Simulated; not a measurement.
Consider the formal exchange of groups at the Si–Si bond: `[SiH3][SiH2][SiH2][SiH3]` + `FCF` → `FC(F)[SiH2][SiH3]` + `[SiH3][SiH3]`.

Program: an electronic-structure code. Geometries: PBE0-D4/def2-TZVP. ΔE: electronic, gas phase. CCSD(T)/CBS adds triple-zeta CCSD(T) − MP2 to the extrapolated MP2 energy (def2 sets, frozen cores). This one scheme is used for every species. DFT in def2-TZVPP. B3LYP here is the variant with VWN-RPA as its local correlation; programs differ in this. Each species was taken in one conformer, which may not be the lowest.

| level | ΔE (kJ/mol) | difference from CCSD(T)/CBS |
| --- | --- | --- |
| PBE-D4 | 53.4 | 5.5 |
| r2SCAN-D4 | 47.9 | 0.0 |
| PBE0-D4 | 56.7 | 8.8 |
| B3LYP-D4 | 44.8 | -3.1 |
| ωB97X-V | 42.7 | -5.2 |
| ωB97M-V | 39.1 | -8.8 |
| B2PLYP | 41.5 | -6.4 |
| PBE | 48.9 | 1.0 |
| r2SCAN | 46.4 | -1.5 |
| PBE0 | 52.3 | 4.4 |
| B3LYP | 37.6 | -10.3 |
| HF/def2-TZVPP | 38.4 | -9.5 |
| MP2/def2-TZVPP | 49.7 | 1.8 |
| SCS-MP2/def2-TZVPP | 44.3 | -3.6 |
| CCSD/def2-TZVPP | 46.8 | -1.1 |
| CCSD(T)/def2-TZVPP | 48.5 | 0.6 |
| HF/def2-QZVPP | 38.0 | -9.9 |
| MP2/def2-QZVPP | 49.2 | 1.3 |
| SCS-MP2/def2-QZVPP | 44.0 | -3.9 |
| HF/CBS(def2) | 37.9 | -10.0 |
| MP2/CBS(def2) | 49.1 | 1.2 |
| CCSD/CBS(def2) | 46.2 | -1.7 |
| CCSD(T)/CBS | 47.9 | 0 |

Largest T1 diagnostic among the species: 0.014.

In def2-TZVPP, CCSD(T) changes the Hartree–Fock value by +10.0 kJ/mol (the triples alone add +1.7 kJ/mol) and MP2 changes it by +11.2 kJ/mol. The D4 term adds +7.1 kJ/mol with B3LYP and +4.4 kJ/mol with PBE0; it sums over pairs of atoms, weighted by their polarisabilities, and B3LYP, whose exchange is more repulsive, gets the larger term.

CCSD(T)/CBS has its own doubt, a few kJ/mol and more with outer-core shells, so smaller differences from it don't rank the levels.

Wall times of runs on species here (5 to 14 atoms): PBE-D4/def2-TZVPP single point (4 runs), 0.5 to 3.1 s each; B3LYP-D4/def2-TZVPP single point (4 runs), 0.65 to 7 s each; B97M-V/def2-TZVPP single point (3 runs), 1.3 to 11 s each; PBE0-D4/def2-TZVP relaxation (4 runs), 2.4 to 30 s each; PBE0-D4/def2-TZVP vibrational analysis (3 runs), 7 s to 3.4 min each; CCSD(T)/def2-TZVPP single point (4 runs), 2.5 s to 10 min each. They ran on 2 to 4 threads of Arm Neoverse V1 or Arm Neoverse V2 (where recorded). Some hosts were shared with other jobs. The program was a development build.
